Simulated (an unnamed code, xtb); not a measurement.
From F to Br: the atomisation energy (no zero-point term)

Gas-phase molecules, one atom swapped for its congeners: C2HF3 (trifluoroethylene) `FC=C(F)F`; C2HClF2 `F/C=C(\F)Cl`; C2HBrF2 `F/C=C(\F)Br`. All are singlets with charge 0.

Shapes, held fixed at every level: PBE0-D4/def2-TZVP. Programs: unnamed code, xtb 6.7.1. Values in eV.

| level | C2HF3 | C2HBrF2 |
| --- | --- | --- |
| GFN0-xTB | 21.28 | 20.39 |
| HF/def2-TZVPP | 16.94 | 15.39 |
| r2SCAN-D4/def2-TZVPP | 25.60 | 23.71 |
| B3LYP-D4/def2-TZVPP | 25.28 | 23.32 |
| wB97M-V/def2-TZVPP | 25.47 | 23.46 |
| wB97X-V/def2-TZVPP | 25.41 | 23.44 |
| B2PLYP/def2-TZVPP | 25.09 | 23.14 |
| CCSD(T)/def2-TZVPP | 24.52 | 22.65 |

Problem. Estimate the column for C2HClF2 from its neighbours.

Solution. The mean of the neighbours at CCSD(T)/def2-TZVPP is 23.59 eV, against 23.14 from the run: the member lies nearer Br. All rows: GFN0-xTB 21.23; HF/def2-TZVPP 15.93; r2SCAN-D4/def2-TZVPP 24.25; B3LYP-D4/def2-TZVPP 23.86; wB97M-V/def2-TZVPP 24.11; wB97X-V/def2-TZVPP 24.03; B2PLYP/def2-TZVPP 23.67; CCSD(T)/def2-TZVPP 23.14 eV. At CCSD(T)/def2-TZVPP the atomisation energy falls at every step, from 24.52 to 22.65 eV. Every level shows the same order. Relativity is left out for Br. Outer-core shells of Br are correlated, in sets that cover them unevenly. GFN0-xTB strays far from the other rows. xTB rows lack spin polarisation. Spin-orbit coupling, which grows down the group, is left out (summed over each molecule's free atoms 0.06, 0.08, 0.19 eV). Coupled cluster in double- or triple-zeta sets underbinds by a few per cent against its basis-set limit.

Cost: CCSD(T)/def2-TZVPP single point in the unnamed code (3 runs, 6 atoms), 21 s to 4.1 min each on 2 threads. Some hosts were shared with other jobs. The unnamed code was a development build.
